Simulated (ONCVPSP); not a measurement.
## PBEsol ONCV dataset for silicon (Si), scalar-relativistic all-electron reference.

Input for ONCVPSP 4.0.1:

```
# ATOM AND REFERENCE CONFIGURATION
# atsym  z   nc   nv     iexc    psfile
  Si 14.00    3    2  -116133      upf
#
#   n    l    f
    1    0    2.00
    2    0    2.00
    2    1    6.00
    3    0    1.00
    3    1    3.00
#
# PSEUDOPOTENTIAL AND OPTIMIZATION
# lmax
    1
#
#   l,   rc,      ep,       ncon, nbas, qcut
    0    1.45    0.00    3    7    5.20
    1    2.35    0.00    4    7    3.40
#
# LOCAL POTENTIAL
# lloc, lpopt,  rc(5),   dvloc0
    4    2    0.95    6.00
#
# VANDERBILT-KLEINMAN-BYLANDER PROJECTORs
# l, nproj, debl
    0    2    1.60
    1    2    2.50
#
# MODEL CORE CHARGE
# icmod, fcfact, rcfact
    0    0.00    0.00
#
# LOG DERIVATIVE ANALYSIS
# epsh1, epsh2, depsh
   -2.00    5.00    0.02
#
# OUTPUT GRID
# rlmax, drl
    6.00    0.01
#
# TEST CONFIGURATIONS
# ncnf
    4
# nvcnf
#   n    l    f
    2
    3    0    2.00
    3    1    2.00
#
    2
    3    0    2.00
    3    1    1.00
#
    2
    3    0    2.00
    3    1    0.00
#
    2
    3    0    1.00
    3    1    2.00
#
```

Command:

```bash
oncvpsp.x < Si.dat > Si.out
```

Output (shortened: citation, most of the input echo, consistency checks and plot data are left out):

```
ONCVPSP  (Optimized Norm-Conservinng Vanderbilt PSeudopotential)
scalar-relativistic version 4.0.1

#   n    l    f        energy (Ha)
    1    0    2.00    -6.5562052E+01
    2    0    2.00    -5.1737298E+00
    2    1    6.00    -3.5672037E+00
    3    0    1.00    -4.2323957E-01
    3    1    3.00    -1.7070856E-01

Reference configufation results
  iterations    22
  all-electron total energy (Ha)   -2.89048937D+02

Begin loop to  construct optimized pseudo wave functions
and semi-local pseudopoentials for all angular momenta

   Wellstate for l =  0  n =  4
     eigenvalue =   1.1768
     asymptotic potential =   1.6768
     half-point radius =  2.9265

Calculating optimized projector #   1

 for l=   0

    Fraction of norm inside rc  0.194304
    Optimizing pswf for qcut=   5.20 a_B^-1,  ecut=  13.50 Ha
    Residual kinetic energy error=  4.64D-05 Ha

    Energy error per electron        Cutoff
         Ha          eV             Ha
         0.01000     0.27211        5.40
         0.00100     0.02721        8.13
         0.00010     0.00272       10.80
         0.00001     0.00027       67.74

Calculating optimized projector #   2

 for l=   0

    Fraction of norm inside rc  0.162207
    Optimizing pswf for qcut=   5.20 a_B^-1,  ecut=  13.50 Ha
    Residual kinetic energy error=  2.37D-03 Ha

    Energy error per electron        Cutoff
         Ha          eV             Ha
         0.01000     0.27211        7.09
         0.00100     0.02721       31.72
         0.00010     0.00272       92.10

   Wellstate for l =  1  n =  5
     eigenvalue =   2.3293
     asymptotic potential =   2.8293
     half-point radius =  3.8150

Calculating optimized projector #   1

 for l=   1

    Fraction of norm inside rc  0.439541
    Optimizing pswf for qcut=   3.40 a_B^-1,  ecut=   5.77 Ha
    Residual kinetic energy error=  3.86D-05 Ha

    Energy error per electron        Cutoff
         Ha          eV             Ha
         0.01000     0.27211        2.16
         0.00100     0.02721        3.22
         0.00010     0.00272        4.24
         0.00001     0.00027       19.85

Calculating optimized projector #   2

 for l=   1

    Fraction of norm inside rc  0.223212
    Optimizing pswf for qcut=   3.40 a_B^-1,  ecut=   5.77 Ha
    Residual kinetic energy error=  3.61D-03 Ha

    Energy error per electron        Cutoff
         Ha          eV             Ha
         0.01000     0.27211        5.23
         0.00100     0.02721        7.80
         0.00010     0.00272       28.52
         0.00001     0.00027       35.28

Construct Vanderbilt / Kleinmman-Bylander projectors

B matrix Hermiticity error, ll=   0
   1   2    7.6219E-05

  Orthonormal projector coefficients  7.7522E+00  1.8782E+00

B matrix Hermiticity error, ll=   1
   1   2   -6.9662E-05

  Orthonormal projector coefficients  1.9592E+00  3.6851E-01

Pseudoatom total energy   -3.486991

Diagnostic tests using Vanderbilt-Kleinman-Bylander pseudopotentials
  1 or more projectors used as specified by nproj input data

   l    rcore       rmatch      e in        delta e   norm test  slope test

   0   1.4509745   1.4950292  -0.4232396  -0.0000324   0.9999433   1.0001766
   0   1.4509745   1.4950292   1.1767604   0.0004132   1.0000151   1.0000151

   1   2.3555710   2.4270913  -0.1707086  -0.0000005   1.0000108   1.0000198
   1   2.3555710   2.4270913   2.3292914   0.0000305   1.0000794   1.0000794

 Testing for bound ghosts
   n   l    E NL Schr. Eq   E Basis Diag.   E Cutoff

   1   0       -0.423272       -0.397929     88.19

   2   1       -0.170709       -0.167517     39.86

 Testing for highly-localized positive-energy ghosts
       l    <radius>/rc     E Basis Diag.   E Cutoff

Test configuration 0

   n   l     f        eae           eps        diff
   1   0  2.0000  -65.56205181
   2   0  2.0000   -5.17372984
   2   1  6.0000   -3.56720371
   3   0  1.0000   -0.42323957   -0.42327195   -3.24D-05
   3   1  3.0000   -0.17070856   -0.17070902   -4.60D-07

    Total energies and differences
      AE_ref= -2.89048937D+02  AE_tst= -2.89048937D+02  dif=  0.00D+00
      PS_ref= -3.48699074D+00  PS_tst= -3.48699074D+00  dif= -6.66D-15
      PSP excitation error=  6.66D-15

Test configuration 1

   n   l     f        eae           eps        diff
   1   0  2.0000  -65.49952994
   2   0  2.0000   -5.11285586
   2   1  6.0000   -3.50679635
   3   0  2.0000   -0.39574212   -0.39606300   -3.21D-04
   3   1  2.0000   -0.14909905   -0.14916540   -6.64D-05

    Total energies and differences
      AE_ref= -2.89048937D+02  AE_tst= -2.89298588D+02  dif= -2.50D-01
      PS_ref= -3.48699074D+00  PS_tst= -3.73679390D+00  dif= -2.50D-01
      PSP excitation error=  1.52D-04

Test configuration 2

   n   l     f        eae           eps        diff
   1   0  2.0000  -65.85509005
   2   0  2.0000   -5.46168358
   2   1  6.0000   -3.85617563
   3   0  2.0000   -0.69776342   -0.69816205   -3.99D-04
   3   1  1.0000   -0.42727566   -0.42754270   -2.67D-04

    Total energies and differences
      AE_ref= -2.89048937D+02  AE_tst= -2.89015148D+02  dif=  3.38D-02
      PS_ref= -3.48699074D+00  PS_tst= -3.45317444D+00  dif=  3.38D-02
      PSP excitation error= -2.71D-05

Test configuration 3

   n   l     f        eae           eps        diff
   1   0  2.0000  -66.30401442
   2   0  2.0000   -5.89530211
   2   1  6.0000   -4.29091652
   3   0  2.0000   -1.04697095   -1.04706482   -9.39D-05

    Total energies and differences
      AE_ref= -2.89048937D+02  AE_tst= -2.88428498D+02  dif=  6.20D-01
      PS_ref= -3.48699074D+00  PS_tst= -2.86617452D+00  dif=  6.21D-01
      PSP excitation error= -3.77D-04

Test configuration 4

   n   l     f        eae           eps        diff
   1   0  2.0000  -65.91500885
   2   0  2.0000   -5.52034372
   2   1  6.0000   -3.91427700
   3   0  1.0000   -0.72442763   -0.72425800    1.70D-04
   3   1  2.0000   -0.45040159   -0.45039560    5.99D-06

    Total energies and differences
      AE_ref= -2.89048937D+02  AE_tst= -2.88742868D+02  dif=  3.06D-01
      PS_ref= -3.48699074D+00  PS_tst= -3.18090214D+00  dif=  3.06D-01
      PSP excitation error= -1.95D-05
```

The run took about 2.9 s on one core of a shared server CPU.
